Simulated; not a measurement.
Cf I, 98 electrons, occupied as [Rn] 5f10 7s2 (the NIST ground configuration). Method: scalar-relativistic Kohn-Sham, exchange-only LDA, spin-polarised, spherical densities, point nucleus; open shells are filled with parallel spins first (spin-orbit coupling, left out, can overturn this in heavy ions); computed with a radial shooting solver on a logarithmic mesh with Libxc functionals.

Unscreened Slater integrals over Kohn-Sham orbitals (eV). They are taken over the spin-up orbitals.

integral     value
F0(7s,7s)   6.2558
F0(7s,5f)   8.0255
G3(7s,5f)  0.41915
F0(7s,6p)   7.8223
G1(7s,6p)  0.73275
F0(5f,5f)   21.017
F2(5f,5f)   10.235
F4(5f,5f)   6.6287
F6(5f,5f)   4.8492
F0(5f,6p)   16.707
F2(5f,6p)   7.2905
G2(5f,6p)   4.8668
G4(5f,6p)   3.5507
F0(6p,6p)   14.827
F2(6p,6p)   8.0501

Derived for the open shells (J is the average intra-shell exchange parameter used in DFT+U). 5f: F4/F2 = 0.648, F6/F2 = 0.474, J = (286 F2 + 195 F4 + 250 F6)/6435 = 0.8442 eV.

The run behind this took 3.9 s (wall time) on one thread (processor not recorded).
